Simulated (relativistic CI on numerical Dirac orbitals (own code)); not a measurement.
**Electric-dipole transitions in Pa LXXII**

These numbers are calculated, not measured: Dirac-Coulomb-Breit CI, KLI orbitals optimised for each configuration, model QED, unscaled Slater integrals (own radial code, finite nucleus).

CI space (outside the closed core [Ne]): 3s²3p⁶3d², 3s²3p⁵3d³, 3s3p⁶3d³, 3s²3p⁶3d4s, 3s²3p⁶3d4p, 3s²3p⁶3d4d, 3s²3p⁵3d²4s, 3s²3p⁶3d4f, 3s²3p⁵3d²4p, 3s²3p⁵3d²4d, 3s²3p⁶4s², 3s3p⁶3d²4s, 3s²3p⁶4s4p, 3p⁶3d³4p, 3s3p⁶3d²4p, 3s²3p⁶3d5s, 3s²3p⁶3d5d, 3s²3p⁶3d5g, 3p⁶3d⁴, 3p⁵3d⁵, 3p⁵3d⁴4s, 3p⁶3d³4s, 3p⁵3d³4s², 3s²3p⁶4s4d, 3s²3p⁵4s²4d, 3s²3p⁶4p², 3s²3p⁵4s4p², 3s3p⁶3d4s², 3s3p⁶4s²4p, 3s3p⁶4s²4d. Double excitations out of closed p, d and f shells are left out; levels of such configurations are missing from the list, as are those of other unlisted configurations, and high levels can miss mixing partners. These lack a partner that the ground configuration has and come out too high: 3s²3p⁵3d²4p, 3s²3p⁵3d²4d.

| λ vac (nm) | Lower | Upper | A (s⁻¹) | E lower (10³ cm⁻¹) | E upper (10³ cm⁻¹) |
| --- | --- | --- | --- | --- | --- |
| 0.29267 | 3s²3p⁶3d² ³F2 [1] | 3s²3p⁶3d4f ³F°2 [391] | 3.23e+14 | 0.0 | 34168.0 |
| 0.33152 | 3s²3p⁶3d² ¹G4 [5] | 3s²3p⁵3d²4s ¹G°4 [247] | 6.66e+13 | 1714.1 | 31877.8 |
| 0.33258 | 3s²3p⁶3d² ³F2 [1] | 3s²3p⁵3d²4s ³G°3 [190] | 8.69e+13 | 0.0 | 30068.3 |
| 0.33269 | 3s²3p⁶3d² ³F3 [3] | 3s²3p⁵3d²4s ³F°3 [230] | 5.07e+13 | 1567.7 | 31625.9 |
| 0.33281 | 3s²3p⁶3d² ³F2 [1] | 3s²3p⁵3d²4s ³F°2 [189] | 7.41e+13 | 0.0 | 30046.8 |
| 0.33299 | 3s²3p⁶3d² ³F3 [3] | 3s²3p⁵3d²4s ³G°4 [229] | 7.07e+13 | 1567.7 | 31598.9 |
| 0.33344 | 3s²3p⁶3d² ³F4 [11] | 3s²3p⁵3d²4s ³G°5 [334] | 5.70e+13 | 3219.2 | 33209.3 |
| 0.33355 | 3s²3p⁶3d² ¹G4 [5] | 3s²3p⁵3d²4s ¹H°5 [237] | 6.49e+13 | 1714.1 | 31694.9 |
| 0.90213 | 3s²3p⁶3d² ³F2 [1] | 3s²3p⁵3d³ ³D°1 [83] | 2.70e+13 | 0.0 | 11084.9 |
| 0.90581 | 3s²3p⁶3d² ³F3 [3] | 3s²3p⁵3d³ ¹G°4 [92] | 5.94e+12 | 1567.7 | 12607.6 |
| 0.90971 | 3s²3p⁶3d² ³F3 [3] | 3s²3p⁵3d³ ³F°3 [91] | 1.06e+13 | 1567.7 | 12560.2 |
| 0.91085 | 3s²3p⁶3d² ³P2 [4] | 3s²3p⁵3d³ ³S°1 [93] | 2.32e+13 | 1679.3 | 12658.0 |
| 0.91120 | 3s²3p⁶3d² ¹G4 [5] | 3s²3p⁵3d³ ¹F°3 [95] | 2.08e+13 | 1714.1 | 12688.6 |
| 0.91502 | 3s²3p⁶3d² ³P1 [6] | 3s²3p⁵3d³ ³D°2 [94] | 1.61e+13 | 1739.0 | 12667.7 |
| 0.91524 | 3s²3p⁶3d² ³F3 [3] | 3s²3p⁵3d³ ³D°2 [90] | 2.05e+13 | 1567.7 | 12493.8 |
| 0.91687 | 3s²3p⁶3d² ¹D2 [12] | 3s²3p⁵3d³ ¹D°2 [114] | 1.69e+13 | 3317.5 | 14224.1 |
| 0.91798 | 3s²3p⁶3d² ¹G4 [5] | 3s²3p⁵3d³ ¹G°4 [92] | 2.40e+13 | 1714.1 | 12607.6 |
| 0.91884 | 3s²3p⁶3d² ¹D2 [12] | 3s²3p⁵3d³ ³D°3 [113] | 1.16e+13 | 3317.5 | 14200.8 |
| 0.91904 | 3s²3p⁶3d² ³P2 [4] | 3s²3p⁵3d³ ³F°3 [91] | 1.17e+13 | 1679.3 | 12560.2 |
| 0.91909 | 3s²3p⁶3d² ³F4 [11] | 3s²3p⁵3d³ ³D°3 [111] | 1.37e+13 | 3219.2 | 14099.5 |
| 0.92256 | 3s²3p⁶3d² ³F4 [11] | 3s²3p⁵3d³ ³F°4 [110] | 1.80e+13 | 3219.2 | 14058.7 |
| 0.92269 | 3s²3p⁶3d² ³F4 [11] | 3s²3p⁵3d³ ³G°5 [109] | 1.73e+13 | 3219.2 | 14057.1 |
| 0.93524 | 3s²3p⁶3d² ³F2 [1] | 3s²3p⁵3d³ ³F°2 [82] | 1.50e+13 | 0.0 | 10692.4 |
| 0.94533 | 3s²3p⁶3d² ³F3 [3] | 3s²3p⁵3d³ ³H°4 [88] | 4.02e+12 | 1567.7 | 12146.1 |
| 0.95792 | 3s²3p⁶3d² ¹G4 [5] | 3s²3p⁵3d³ ³I°5 [89] | 4.31e+12 | 1714.1 | 12153.4 |
| 0.97736 | 3s²3p⁵3d³ ³I°7 [40] | 3s3p⁶3d³ ³H6 [139] | 1.74e+13 | 6110.1 | 16341.8 |
| 0.97758 | 3s²3p⁵3d³ ³H°6 [19] | 3s3p⁶3d³ ³G5 [120] | 1.78e+13 | 4509.3 | 14738.6 |
| 0.98203 | 3s²3p⁵3d³ ³G°5 [20] | 3s3p⁶3d³ ³G4 [119] | 1.40e+13 | 4515.4 | 14698.4 |
| 0.98241 | 3s²3p⁵3d³ ³F°3 [10] | 3s3p⁶3d³ ³D2 [97] | 2.06e+13 | 3015.6 | 13194.7 |
| 0.98275 | 3s²3p⁵3d³ ⁵G°6 [39] | 3s3p⁶3d³ ⁵F5 [135] | 1.65e+13 | 6042.4 | 16217.9 |
| 0.98385 | 3s²3p⁵3d³ ⁵G°5 [37] | 3s3p⁶3d³ ⁵F4 [134] | 1.67e+13 | 6005.5 | 16169.7 |
| 0.98422 | 3s²3p⁵3d³ ⁵G°4 [15] | 3s3p⁶3d³ ⁵F3 [116] | 1.58e+13 | 4433.3 | 14593.7 |
| 1.9712 | 3s²3p⁶3d² ³F3 [3] | 3s²3p⁵3d³ ³F°3 [62] | 2.00e+12 | 1567.7 | 6640.8 |
| 1.9799 | 3s²3p⁶3d² ¹G4 [5] | 3s²3p⁵3d³ ¹F°3 [69] | 3.22e+12 | 1714.1 | 6764.9 |
| 1.9811 | 3s²3p⁶3d² ³F4 [11] | 3s²3p⁵3d³ ³D°3 [79] | 3.35e+12 | 3219.2 | 8267.0 |
| 1.9875 | 3s²3p⁶3d² ³P2 [4] | 3s²3p⁵3d³ ³D°2 [66] | 2.43e+12 | 1679.3 | 6710.6 |
| 1.9921 | 3s²3p⁶3d² ³F3 [3] | 3s²3p⁵3d³ ³D°2 [60] | 2.42e+12 | 1567.7 | 6587.4 |
| 1.9974 | 3s²3p⁶3d² ³P0 [2] | 3s²3p⁵3d³ ³D°1 [35] | 2.99e+12 | 265.0 | 5271.5 |
| 2.0004 | 3s²3p⁶3d² ³F2 [1] | 3s²3p⁵3d³ ³D°3 [34] | 9.55e+11 | 0.0 | 4998.9 |
| 2.0053 | 3s²3p⁶3d² ³F2 [1] | 3s²3p⁵3d³ ³F°2 [33] | 2.76e+12 | 0.0 | 4986.9 |
| 2.0134 | 3s²3p⁶3d² ¹G4 [5] | 3s²3p⁵3d³ ¹G°4 [65] | 3.18e+12 | 1714.1 | 6680.9 |
| 2.0155 | 3s²3p⁶3d² ³F2 [1] | 3s²3p⁵3d³ ³G°3 [32] | 2.23e+12 | 0.0 | 4961.6 |
| 2.0162 | 3s²3p⁶3d² ³F2 [1] | 3s²3p⁵3d³ ³D°1 [31] | 2.62e+12 | 0.0 | 4959.8 |
| 2.0380 | 3s²3p⁶3d² ³F4 [11] | 3s²3p⁵3d³ ³F°4 [77] | 2.83e+12 | 3219.2 | 8126.0 |
| 2.0856 | 3s²3p⁶3d² ¹G4 [5] | 3s²3p⁵3d³ ¹H°5 [58] | 1.12e+12 | 1714.1 | 6508.9 |

Terms are leading LS components. Brackets give the number of a level in order of energy, since labels repeat. The list gives strong lines, with weight on those to low levels, without lines whose two gauges differ by over a factor of 2.5, among the lowest 400 of 2053 levels, so that lines to higher ones, which can be the strongest, are missing. Levels whose partners in the same complex of configurations lie outside the list can be far off, and so can their lines. Rates are taken at the computed energies, electric ones in the length gauge.

At this charge energies of transitions that change n are usually good to better than 1 %, and those within a shell (Δn = 0) to a few per cent.

LS names give the leading component of a level, which can be under half, so a name can repeat, a term be missing and a line seem to break the LS rules.

Timing: the run behind this needed 3.6 s of wall time on one thread of Intel Xeon Platinum 8375C (Ice Lake). The host was shared with other jobs, which can slow a run.
